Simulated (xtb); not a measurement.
xtb input (GFN1-xTB):

```bash
xtb mol.xyz --gfn 1 --sp --chrg 0 --uhf 0
```
mol.xyz:
```
3

C      0.06567943    -0.05106793     0.99398567
Br     0.83648219     1.31722774    -0.07339264
Br    -0.84774152    -1.30847324    -0.09700491
```

Output:

```
           -------------------------------------------------
          |                Calculation Setup                |
           -------------------------------------------------

           -------------------------------------------------
          |                 G F N 1 - x T B                 |
           -------------------------------------------------

        Reference                      10.1021/acs.jctc.7b00118
      * Hamiltonian:
        H0-scaling (s, p, d)           1.850000    2.250000    2.000000
        zeta-weighting                 0.000000
      * Dispersion:
        s8                             2.400000
        a1                             0.630000
        a2                             5.000000
        s9                             0.000000
      * Repulsion:
        kExp                           1.500000
        rExp                           1.000000
      * Coulomb:
        alpha                          2.000000
        third order                    atomic
        anisotropic                    false
      * Halogen bond correction:
        rad-scale                      1.300000
        damping                        0.440000

          ...................................................
          :                      SETUP                      :
          :.................................................:
          :  # basis functions                  24          :
          :  # atomic orbitals                  22          :
          :  # shells                            8          :
          :  # electrons                        18          :
          :  # halogen bonds                     0          :
          :  max. iterations                   250          :
          :  Hamiltonian                  GFN1-xTB          :
          :  restarted?                      false          :
          :  GBSA solvation                  false          :
          :  PC potential                    false          :
          :  electronic temp.          300.0000000     K    :
          :  accuracy                    1.0000000          :
          :  -> integral cutoff          0.2500000E+02      :
          :  -> integral neglect         0.1000000E-07      :
          :  -> SCF convergence          0.1000000E-05 Eh   :
          :  -> wf. convergence          0.2000000E-04 e    :
          :  Broyden damping             0.4000000          :
          :  net charge                          0          :
          :  unpaired electrons                  0          :
          ...................................................

 iter      E             dE          RMSdq      gap      omega  full diag
   1     -9.7257774 -0.972578E+01  0.342E+00    1.48       0.0  T
   2     -9.7107077  0.150698E-01  0.558E+00    1.26       1.0  T
   3     -9.7615007 -0.507930E-01  0.286E+00    1.36       1.0  T
   4     -9.7654132 -0.391245E-02  0.715E-01    1.38       1.0  T
   5     -9.7671307 -0.171754E-02  0.922E-02    1.40       1.0  T
   6     -9.7671498 -0.190490E-04  0.467E-02    1.40       1.2  T
   7     -9.7671561 -0.630747E-05  0.339E-05    1.40    1701.7  T
   8     -9.7671561 -0.479616E-13  0.131E-05    1.40    4416.2  T
   9     -9.7671561 -0.301981E-13  0.104E-05    1.40    5550.1  T

   *** convergence criteria satisfied after 9 iterations ***

         #    Occupation            Energy/Eh            Energy/eV
      -------------------------------------------------------------
         1        2.0000           -0.7356522             -20.0181
       ...           ...                  ...                  ...
         3        2.0000           -0.5850686             -15.9205
         4        2.0000           -0.5206903             -14.1687
         5        2.0000           -0.4922447             -13.3947
         6        2.0000           -0.4914317             -13.3725
         7        2.0000           -0.4572514             -12.4424
         8        2.0000           -0.4432767             -12.0622
         9        2.0000           -0.4069045             -11.0724 (HOMO)
        10                         -0.3553877              -9.6706 (LUMO)
        11                         -0.2482893              -6.7563
        12                         -0.2327679              -6.3339
        13                         -0.1236581              -3.3649
        14                         -0.1224572              -3.3322
       ...                                ...                  ...
        22                          0.3014679               8.2034
      -------------------------------------------------------------
                  HL-Gap            0.0515167 Eh            1.4018 eV
             Fermi-level           -0.3811461 Eh          -10.3715 eV

 SCC (total)                   0 d,  0 h,  0 min,  0.006 sec
 SCC setup                      ...        0 min,  0.000 sec (  2.330%)
 Dispersion                     ...        0 min,  0.000 sec (  0.988%)
 classical contributions        ...        0 min,  0.000 sec (  0.415%)
 integral evaluation            ...        0 min,  0.001 sec ( 23.777%)
 iterations                     ...        0 min,  0.003 sec ( 41.781%)
 molecular gradient             ...        0 min,  0.002 sec ( 26.644%)
 printout                       ...        0 min,  0.000 sec (  3.740%)

         :::::::::::::::::::::::::::::::::::::::::::::::::::::
         ::                     SUMMARY                     ::
         :::::::::::::::::::::::::::::::::::::::::::::::::::::
         :: total energy              -9.745890166158 Eh    ::
         :: gradient norm              0.042715480204 Eh/a0 ::
         :: HOMO-LUMO gap              1.401841769667 eV    ::
         ::.................................................::
         :: SCC energy                -9.767156058395 Eh    ::
         :: -> electrostatic           0.000999068454 Eh    ::
         :: repulsion energy           0.022226297868 Eh    ::
         :: dispersion energy         -0.000960405631 Eh    ::
         :: halogen bond corr.         0.000000000000 Eh    ::
         :: add. restraining           0.000000000000 Eh    ::
         :: total charge               0.000000000000 e     ::
         :::::::::::::::::::::::::::::::::::::::::::::::::::::

           -------------------------------------------------
          |                Property Printout                |
           -------------------------------------------------

    * Orbital Energies and Occupations

         #    Occupation            Energy/Eh            Energy/eV
      -------------------------------------------------------------
         1        2.0000           -0.7356522             -20.0181
         2        2.0000           -0.7341732             -19.9779
         3        2.0000           -0.5850686             -15.9205
         4        2.0000           -0.5206903             -14.1687
         5        2.0000           -0.4922447             -13.3947
         6        2.0000           -0.4914317             -13.3725
         7        2.0000           -0.4572514             -12.4424
         8        2.0000           -0.4432767             -12.0622
         9        2.0000           -0.4069045             -11.0724 (HOMO)
        10                         -0.3553877              -9.6706 (LUMO)
        11                         -0.2482893              -6.7563
        12                         -0.2327679              -6.3339
        13                         -0.1236581              -3.3649
        14                         -0.1224572              -3.3322
        15                         -0.1100400              -2.9943
        16                         -0.1057610              -2.8779
        17                         -0.0876152              -2.3841
Note: The following floating-point exceptions are signalling: IEEE_DENORMAL
normal termination of xtb
        18                         -0.0835557              -2.2737
        19                         -0.0579295              -1.5763
        20                         -0.0357697              -0.9733
       ...                                ...                  ...
        22                          0.3014679               8.2034
      -------------------------------------------------------------
                  HL-Gap            0.0515167 Eh            1.4018 eV
             Fermi-level           -0.3811461 Eh          -10.3715 eV

  Mulliken/CM5 charges         n(s)   n(p)   n(d)
     1C     0.06378  0.03575   1.554  2.382  0.000
     2Br   -0.03189 -0.01788   1.952  5.017  0.063
     3Br   -0.03189 -0.01788   1.952  5.017  0.063

Wiberg/Mayer (AO) data.
largest (>0.10) Wiberg bond orders for each atom

 ---------------------------------------------------------------------------
     #   Z sym  total        # sym  WBO       # sym  WBO       # sym  WBO
 ---------------------------------------------------------------------------
     1   6 C    2.791 --     3 Br   1.395     2 Br   1.395
     2  35 Br   1.538 --     1 C    1.395     3 Br   0.143
     3  35 Br   1.538 --     1 C    1.395     2 Br   0.143
 ---------------------------------------------------------------------------

Topologies differ in total number of bonds
Writing topology from bond orders to xtbtopo.mol

 dipole moment from electron density (au)
     X       Y       Z
  -0.0269   0.0209  -0.4075  total (Debye):    1.039

           -------------------------------------------------
          | TOTAL ENERGY               -9.745890166158 Eh   |
          | GRADIENT NORM               0.042715480204 Eh/α |
          | HOMO-LUMO GAP               1.401841769667 eV   |
           -------------------------------------------------

------------------------------------------------------------------------
------------------------------------------------------------------------
 total:
 SCF:
```
